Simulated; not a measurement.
Someone proposes this structure and relaxes it. H9NSi3 (intended: SMILES [SiH3]N[SiH2][SiH3]), torsions set: Si1-N2-Si3-Si4 = -120 deg, H5-Si1-N2-Si3 = -120 deg, N2-Si3-Si4-H11 = 180 deg.

```xyz
13

Si     1.4950     1.6932     0.1217
N      1.2795    -0.0681    -0.1283
Si    -0.3330    -0.3321    -0.8658
Si    -1.5858    -1.6256     0.4597
H      2.6680     2.1502    -0.6376
H      1.7096     1.9756     1.5495
H      0.3066     2.4161    -0.3554
H      1.2489    -0.5013     0.8214
H     -1.0070     0.9656    -1.0180
H     -0.2005    -0.9495    -2.1951
H     -2.9025    -1.8302    -0.1618
H     -1.7532    -0.9682     1.7641
H     -0.9253    -2.9258     0.6457
```
Charge 0, spin multiplicity 1.

The numbers are results of B3LYP (VWN5)-D3(BJ)/def2-TZVP, restricted, not measurements.

After 26 energy evaluations the energy has fallen by 13.4 kcal/mol and the intended bonds are there. The end point (C1): minimum. The set torsions now read -137, -93, -174°.

Final geometry:
Distances (Å): Si1–N2 1.732, Si1–H5 1.486, Si1–H6 1.483, Si1–H7 1.480, N2–Si3 1.736, N2–H8 1.012, Si3–Si4 2.348, Si3–H9 1.483, Si3–H10 1.489, Si4–H11 1.485, Si4–H12 1.484, Si4–H13 1.487; angles (°): N2–Si1–H5 113.4, N2–Si1–H6 109.4, N2–Si1–H7 107.9, H5–Si1–H6 107.6, H5–Si1–H7 108.3, H6–Si1–H7 110.4, Si1–N2–Si3 129.0, Si1–N2–H8 115.2, Si3–N2–H8 115.4, N2–Si3–Si4 110.2, N2–Si3–H9 106.8, N2–Si3–H10 112.7, Si4–Si3–H9 111.0, Si4–Si3–H10 108.7, H9–Si3–H10 107.5, Si3–Si4–H11 111.2, Si3–Si4–H12 110.8, Si3–Si4–H13 109.5, H11–Si4–H12 108.9, H11–Si4–H13 108.3, H12–Si4–H13 108.1.

Another start of this set ends 0.20 kcal/mol lower at this level (same bonds; that end against this one: another conformation, Si–N–Si–Si torsions 17° against 137°; C1). Bonds are judged by distance (1.2 times the sum of covalent radii, 1.32 for bridging hydrogen, 1.5 where pieces are held stiffly; atoms across a flat four-ring of two O, N, S or halogen bridges, and doubly bridged s-block atoms, are not joined).

The first relaxation and Hessian took very roughly 15 core-minutes.
